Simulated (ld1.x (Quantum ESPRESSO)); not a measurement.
# Scattering properties, TM potential for actinium

ld1.x (Quantum ESPRESSO) 7.5 input, shortened:

```
&input
   title='Ac', zed=89., rel=2, dft='PZ', iswitch=3,
   config='[Rn] 5f0 6d1 7s0 7p0', rel_dist='average'
 /
 &inputp
   pseudotype=2, tm=.true., lloc=0,
   nlcc=.true.
 /
4
6P  2  1   6.00   0.00  2.10  2.10  0.0
6D  3  2   1.00   0.00  3.75  3.75  0.0
5F  4  3   0.00   0.00  1.80  1.80  0.0
6S  1  0   2.00   0.00  2.10  2.10  0.0
 &test
   configts(1)='5f0 6s2 6p6 6d1 7s0 7p0'
 /
```

Open shells are filled in proportion to 2j + 1 (rel_dist='average').

The phase is arctan(r·u′/u) with u = r·R(r), unwrapped; energies in Ry, scanned from -6 to 5 Ry. A pole is an energy at which the radial function vanishes at the test radius. The pseudo phase is shifted by a multiple of π to meet the all-electron one at the reference energy, and phase errors are pseudo minus all-electron; the curves can meet again beyond the range given. Levels narrower than the energy grid can be missing from the lists of poles.

Problem. For each channel, where are the poles, and over which energies does the pseudopotential scatter like the atom?

Solution.

```json
{"channel": "s", "radius (bohr)": "4.03", "reference energy (Ry)": "-3.90", "poles, all-electron": "-3.90, -0.19, 3.99", "poles, pseudo": "-3.90, -0.36, 2.92", "unbroken range about the reference energy with phases within 0.05 rad": "below -1.5", "phase error 1 Ry above the reference energy (rad)": "-0.000"}
{"channel": "p1/2", "radius (bohr)": "4.03", "reference energy (Ry)": "-2.78", "poles, all-electron": "-2.75, 0.47, 4.82", "poles, pseudo": "-2.75, 0.42, 4.44", "unbroken range about the reference energy with phases within 0.05 rad": "below -0.8", "phase error 1 Ry above the reference energy (rad)": "-0.001"}
{"channel": "p3/2", "radius (bohr)": "4.03", "reference energy (Ry)": "-2.27", "poles, all-electron": "-2.22, 0.92", "poles, pseudo": "-2.22, 0.81, 4.63", "unbroken range about the reference energy with phases within 0.05 rad": "below -0.7", "phase error 1 Ry above the reference energy (rad)": "-0.003"}
{"channel": "d3/2", "radius (bohr)": "4.03", "reference energy (Ry)": "-1.02", "poles, all-electron": "-0.73, 2.35", "poles, pseudo": "-0.73, 2.11", "unbroken range about the reference energy with phases within 0.05 rad": "below 0.3", "phase error 1 Ry above the reference energy (rad)": "-0.011"}
{"channel": "d5/2", "radius (bohr)": "4.03", "reference energy (Ry)": "-0.98", "poles, all-electron": "-0.66, 2.48", "poles, pseudo": "-0.66, 2.17", "unbroken range about the reference energy with phases within 0.05 rad": "below 0.3", "phase error 1 Ry above the reference energy (rad)": "-0.011"}
{"channel": "f5/2", "radius (bohr)": "4.03", "reference energy (Ry)": "-0.92", "poles, all-electron": "-0.87, 1.28, 4.89", "poles, pseudo": "-0.87, 1.27, 5.00", "unbroken range about the reference energy with phases within 0.05 rad": "below 2.8", "phase error 1 Ry above the reference energy (rad)": "-0.015"}
{"channel": "f7/2", "radius (bohr)": "4.03", "reference energy (Ry)": "-0.88", "poles, all-electron": "-0.83, 1.31, 4.93", "poles, pseudo": "-0.83, 1.30", "unbroken range about the reference energy with phases within 0.05 rad": "the whole range", "phase error 1 Ry above the reference energy (rad)": "-0.018"}
```

A Bessel basis up to 400 Ry misses an occupied level by 0.10 Ry, so cutoffs and ghosts were not judged.

Phases in the p3/2 channel:

| E (Ry) | all-electron | pseudo |
| --- | --- | --- |
| -6.00 | 1.457 | 1.457 |
| -5.48 | 1.450 | 1.450 |
| -4.96 | 1.442 | 1.442 |
| -4.44 | 1.431 | 1.431 |
| -3.92 | 1.417 | 1.417 |
| -3.40 | 1.397 | 1.397 |
| -2.88 | 1.361 | 1.361 |
| -2.36 | 0.972 | 0.972 |
| -1.84 | -1.780 | -1.780 |
| -1.32 | -1.904 | -1.907 |
| -0.80 | -2.288 | -2.311 |
| -0.28 | -4.074 | -4.130 |
| 0.24 | -4.560 | -4.579 |
| 0.76 | -4.688 | -4.704 |
| 1.28 | -4.762 | -4.785 |
| 1.80 | -4.836 | -4.884 |
| 2.32 | -4.965 | -5.179 |
| 2.84 | -5.564 | -7.227 |
| 3.36 | -7.420 | -7.681 |
| 3.88 | -7.690 | -7.783 |
| 4.40 | -7.774 | -7.836 |
| 4.92 | -7.819 | -7.876 |

The run behind this needed 7.5 s of wall time on one thread (processor not recorded).
